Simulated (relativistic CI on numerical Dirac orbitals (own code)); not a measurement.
**Crystal-field levels of Pa4+, 5f**

Calculated by Dirac-Coulomb-Breit CI, orbitals from a KLI potential per configuration, a model potential for QED, valence Slater integrals scaled by 0.8, one configuration in a parametric crystal field (own radial code).

Field parameters in Wybourne normalisation; cubic f-shell fields have B⁴₄ = √(5/14) B⁴₀ and B⁶₄ = −√(7/2) B⁶₀. The field is a parameter set, without covalency.

S is read from ⟨S²⟩ = S(S + 1).

Levels (cm⁻¹, degeneracy): 0 (2), 1197 (4), 5498 (2), 6504 (4), 7692 (2).

Q: Which field gives this pattern?
A. Oh, B40 = 6420, B60 = 950 cm⁻¹
B. Oh, B40 = -5820, B60 = 2820 cm⁻¹
C. Oh, B40 = 4940, B60 = 1510 cm⁻¹
D. Oh, B40 = -1850, B60 = -2840 cm⁻¹

A: C. Oh, B40 = 4940, B60 = 1510 cm⁻¹, ground level with S = 0.50.
